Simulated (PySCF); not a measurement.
# Two-component Hartree-Fock for Pu(81+) (plutonium, charge +81)

Start: [Ne] 3s2 3p1; 3p1/2 filled at m_j = +1/2. Calculated with PySCF 2.14 in an even-tempered Gaussian basis (17 s from 34 bohr⁻², ratio 2.4; 15 p from 44 bohr⁻², ratio 2.4; 4 d from 140 bohr⁻², ratio 2.6; 4 f from 210 bohr⁻², ratio 2.6): generalised Hartree-Fock with the X2C-1e Hamiltonian and a Gaussian nucleus; one run each with spin-orbit coupling (SO) switched off, then screened by Boettger's factors.

```
spinor shell  electrons  ε, spin-free (eV)  ε, screened SO (eV)  weight of nominal j (screened SO)  rms radius, screened SO (bohr)
       1s1/2          2          -130658.5            -130563.5                              1.000                          0.0148
       2s1/2          2           -30952.0             -30919.3                              1.000                          0.0591
       2p1/2          2           -26943.1             -30179.1                              1.000                          0.0493
       3s1/2          2           -12513.9             -12503.4                              1.000                           0.143
       3p1/2          1           -11402.9             -12279.2                              1.000                           0.134
```

Task: Where does 2p3/2 lie, and what is the 2p spin-orbit splitting (screened SO)?

Result: At -25801.3 eV, 4377.8 eV above 2p1/2.

```tsv
quantity	spin-free	screened SO
E (hartree)	-20377.68588	-20485.94926
M_J	1/2	1/2
⟨J²⟩	1.100	0.750
⟨L²⟩	2.001	2.080
⟨S²⟩	0.750	0.830
```

Each row is a mean over spinors that exchange with the open shell spreads.

Breit and QED terms are absent; they matter most for the inner s and p1/2 levels.

Densities and radii are taken from the X2C orbitals without a picture-change correction, which distorts them close to the nucleus.

Without spin-orbit coupling the j labels of p, d and f shells carry no meaning; the spin-free column gives the mean over the occupied spinors of each nl shell, and its ⟨J²⟩ belongs to a mixture of degenerate components.
